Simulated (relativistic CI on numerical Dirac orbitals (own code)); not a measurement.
# Line list: Electric-dipole lines, Fl⁷²⁺

These numbers are calculated, not measured: Dirac-Coulomb-Breit CI, orbitals from a KLI potential per configuration, model QED (radiative potential, 1s self-energy scaled to tabulated hydrogen-like ionisation energies up to Z = 110 and extrapolated), unscaled Slater integrals (own radial code, finite nucleus).

Configuration list (outside the closed core [Ar] 3d10): 4s2 4p6 4d6, 4s2 4p6 4d5 4f, 4s2 4p5 4d7, 4s2 4p4 4d8, 4s 4p6 4d7, 4s 4p6 4d6 4f, 4s2 4p6 4d5 5s, 4p6 4d8, 4s2 4p6 4d5 5p, 4s2 4p6 4d4 5s2, 4s2 4p6 4d5 5d, 4s2 4p4 4d7 5s, 4s2 4p6 4d5 6s, 4s 4p6 4d6 5s, 4s 4p6 4d5 5s2, 4p6 4d7 5s. Levels of other configurations are missing.

```csv
λ vac (Å),Lower,Upper,A (s⁻¹),log gf,S velocity/length
19.890,4s2 4p6 4d6 3P_2 [2],4s2 4p6 4d5 4f 3P°_1 [139],3.97e+12,-0.15,0.79
20.089,4s2 4p6 4d6 3F_4 [1],4s2 4p6 4d5 4f 1F°_3 [127],4.05e+12,0.23,0.74
20.116,4s2 4p6 4d6 3F_4 [1],4s2 4p6 4d5 4f 3D°_3 [125],8.87e+12,0.58,0.76
20.177,4s2 4p6 4d6 3P_2 [2],4s2 4p6 4d5 4f 3D°_1 [130],4.34e+12,-0.10,0.78
20.264,4s2 4p6 4d6 3P_0 [3],4s2 4p6 4d5 4f 3D°_1 [143],1.07e+13,0.30,0.79
20.287,4s2 4p6 4d6 3F_4 [1],4s2 4p6 4d5 4f 3F°_4 [115],1.66e+13,0.97,0.78
20.297,4s2 4p6 4d6 3P_2 [2],4s2 4p6 4d5 4f 3P°_1 [126],7.52e+12,0.14,0.78
20.305,4s2 4p6 4d6 3P_2 [2],4s2 4p6 4d5 4f 3D°_3 [125],4.23e+12,0.26,0.81
20.399,4s2 4p6 4d6 3F_4 [1],4s2 4p6 4d5 4f 3D°_3 [112],3.71e+12,0.21,0.76
20.449,4s2 4p6 4d6 3P_2 [2],4s2 4p6 4d5 4f 3D°_3 [119],2.00e+12,-0.06,0.79
20.453,4s2 4p6 4d6 3P_2 [2],4s2 4p6 4d5 4f 3P°_2 [118],1.05e+13,0.52,0.77
20.465,4s2 4p6 4d6 3P_2 [2],4s2 4p6 4d5 4f 3F°_2 [117],2.81e+12,-0.05,0.76
20.593,4s2 4p6 4d6 3P_2 [2],4s2 4p6 4d5 4f 3D°_3 [112],6.99e+12,0.49,0.78
20.677,4s2 4p6 4d6 3F_4 [1],4s2 4p6 4d5 4f 3G°_5 [101],1.14e+13,0.90,0.78
23.605,4s2 4p6 4d6 3H_6 [8],4s2 4p5 4d7 3G°_5 [180],1.31e+12,0.08,0.75
24.039,4s2 4p6 4d6 3H_6 [8],4s2 4p5 4d7 3H°_6 [174],1.13e+12,0.11,0.82
26.720,4s2 4p6 4d6 5D_4 [5],4s2 4p6 4d5 4f 3G°_5 [138],1.64e+12,0.29,0.71
26.876,4s2 4p6 4d6 3G_5 [7],4s2 4p6 4d5 4f 3H°_6 [142],1.61e+12,0.35,0.71
27.126,4s2 4p6 4d6 3H_6 [8],4s2 4p6 4d5 4f 3I°_7 [137],1.64e+12,0.43,0.71
27.428,4s2 4p6 4d6 3F_4 [1],4s2 4p6 4d5 4f 3G°_5 [39],1.01e+12,0.10,0.67
```

Terms are leading LS components. Brackets give the number of a level in order of energy, since labels repeat. The list gives strong lines, with weight on those to low levels, among the lowest 200 of 2898 levels, so that lines to higher ones, which can be the strongest, are missing. Levels whose partners in the same complex of configurations lie outside the list can be far off, and so can their lines. Rates are taken at the computed energies, electric ones in the length gauge. A velocity-to-length ratio far from 1 marks an uncertain rate.

At this charge energies of transitions that change n are usually good to better than 1 %, and those within a shell (Δn = 0) to a few per cent.

LS names give the leading component of a level, which can be under half, so a name can repeat, a term be missing and a line seem to break the LS rules.

Timing: the calculation behind this took 3 s on one thread (processor not recorded).
